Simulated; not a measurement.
Kinetic energies: the exact non-interacting value of the Kohn-Sham orbitals and orbital-free approximations, in hartree. Species: Th87+ [He] 2s1; Be [He] 2s2. Method: non-relativistic Kohn-Sham, exchange-only PBE, spin-polarised, spherical densities, point nucleus; computed with a radial shooting solver on a logarithmic mesh with Libxc functionals. Every spin shell is full or empty, so the densities are truly spherical. Functionals are evaluated on that one density, not self-consistently.

functional        Th87+       Be
exact           9019.90  14.5450
Thomas-Fermi     8120.3   13.053
von Weizsacker   8319.0   13.603
TF + vW           16439   26.657
TF + vW/9        9044.7   14.565
TF + vW/5        9784.1   15.774
LC94             9027.3   14.560
APBEK            9022.6   14.561
revAPBEK         9095.1   14.681
Perdew 92        9046.5   14.568
Thakkar          9042.4   14.595
Pearson          8646.8   13.935
LKT               13912   22.438
PG1               13268   21.357
Ernzerhof        9299.2   14.868

Time and hardware: of two timed runs behind this, the shorter needed 0.08 s of wall time and the longer 0.1 s, on one thread (processor not recorded).
